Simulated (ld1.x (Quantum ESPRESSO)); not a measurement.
## Building the RRKJ potential for tantalum (PBE, scalar-relativistic).

| Item | Value |
| --- | --- |
| Element | Ta |
| Generator | ld1.x (Quantum ESPRESSO) 7.5 |
| Type | norm-conserving RRKJ (Kleinman–Bylander form) |
| Functional | PBE |
| Relativity | scalar-relativistic |
| Frozen core | [Kr] 4d10 |
| Valence charge | 27 |
| Reference configuration | 4f14 5s2 5p6 5d4 6s1 6p0 |
| Partial waves | 5s (bound): rc 1.85 bohr; 5p (bound): rc 1.95 bohr; 5d (bound): rc 1.65 bohr; 4f (bound): rc 0.70 bohr |
| Local potential | all-electron potential smoothed inside 1.15 bohr (lloc = -2) |
| Core correction | none |
| rho0 | 0.001 |

Occupied shells without a wave of their own: 6s. They enter only through the test configuration that unscreens the potential.

All-electron outer shells of the reference configuration (PBE, scalar-relativistic, ld1.x):

| shell | level (eV) | outermost node (bohr) | outermost maximum (bohr) |
| --- | --- | --- | --- |
| 4p | -399.25 | 0.24 | 0.45 |
| 4d | -220.50 | 0.22 | 0.46 |
| 5s | -71.32 | 0.54 | 0.98 |
| 5p | -37.84 | 0.58 | 1.13 |
| 4f | -23.01 | – | 0.44 |
| 6s | -4.96 | 1.33 | 2.81 |
| 5d | -2.64 | 0.65 | 1.60 |
| 6p | -1.21 | 1.61 | 4.09 |

Calculated quality:

```
Ghost test               : no extra level below or beside the all-electron valence levels (s, p, d, f tested) (spherical-Bessel basis up to 400 Ry, 20 bohr box)
Largest excitation error : +204 meV (all-electron minus pseudo) for 4f14 5s2 5p6 5d2 6s2 6p1, out of 7 test configurations
```

Generation and tests took about 3.6 s on one core of a shared server CPU.
